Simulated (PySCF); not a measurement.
**Heavy-atom effects in SMILES [H][Sb]([H])[Br], BrH₂Sb**

Geometry:
```csv
atom,x (Å),y (Å),z (Å)
Sb1,0.151,0.197,0.790
H2,1.515,0.130,-0.254
H3,-0.593,1.350,-0.247
Br4,-0.989,-1.767,-0.320
```

Calculated values (PySCF integrals, density fitting): GIAO shieldings, PBE0/pcJ-1 (dyall-v2z on Br, dyall-v2z on Sb), no solvent, Gaussian nuclear model, structure from PBE0-D3(BJ)/def2-SVP.

Equivalent atoms are averaged.

Isotropic shieldings, without relativity:
| atoms | σ (ppm) |
| --- | --- |
| Sb1 | 2639 |
| Br4 | 3016 |
| H2/H3 | 25.77 |

(1) How do these values change with scalar relativity and with spin–orbit coupling?

(2) How much does spin–orbit coupling lower the total energy, and what happens to the HOMO–LUMO gap?

## Answers

(1) 
```json
{"atoms": "Sb1", "place against the nearest atom past Zn": "itself", "scalar change": "-69", "spin change": "+856", "σ, full (ppm)": "3426"}
{"atoms": "Br4", "place against the nearest atom past Zn": "itself", "scalar change": "-31", "spin change": "+315", "σ, full (ppm)": "3300"}
{"atoms": "H2/H3", "place against the nearest atom past Zn": "bonded", "scalar change": "-0.17", "spin change": "+0.51", "σ, full (ppm)": "26.12"}
```

Scalar change: spin-free X2C less non-relativistic. Spin change: spin–orbit X2C less spin-free X2C; at a heavy nucleus it also holds the spin-dependent field terms, which shield all compounds of the element alike (a few ppm at F already). At H2/H3 (bonded): shielded by 0.51 ppm, so its chemical shift falls against a spin-free estimate.

(2) With screened-nuclear spin–orbit coupling the energy falls by 28.1 eV, nearly all of it in the cores of the heavy atoms; the gap goes from 5.54 to 5.50 eV.

Time and hardware: 3 timed runs behind this (inputs of 4 atoms) took 27 to 94 s of wall time each, on one thread of Intel Xeon Platinum 8175M. The hosts were shared with other jobs, which can slow a run.
